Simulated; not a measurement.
Question: Charge is removed step by step from the 3d down level of neutral krypton, starting from [Ar] 3d(up 5, down 5) 4s2 4p6. Code: a radial shooting solver on a logarithmic mesh with Libxc functionals. Model: scalar-relativistic Kohn-Sham, LDA (Slater exchange, Perdew-Wang correlation), spin-polarised, spherical densities, point nucleus. At the starting occupation the eigenvalue is -81.705 eV. Estimate the energy to remove one whole electron from this level, the eigenvalue at the end, and how far E(n) bends from a straight line.

Answer: Delta-SCF 93.761 eV; final eigenvalue -106.39 eV; the deviation from the straight line is -3.087 eV at 0.5 electron removed, the largest on the grid computed. Slater's transition state (half an electron removed) gives 93.663 eV. Integrating minus the eigenvalue over the occupation (Janak's theorem) gives 93.792 eV. In this scalar-relativistic scheme the density is built from large components alone, so the theorem holds only approximately. The mean slope of the eigenvalue, de/dn, is 24.7 eV per electron.

Run times: 5 timed runs behind this needed 0.16 s of wall time each, on one thread (processor not recorded).
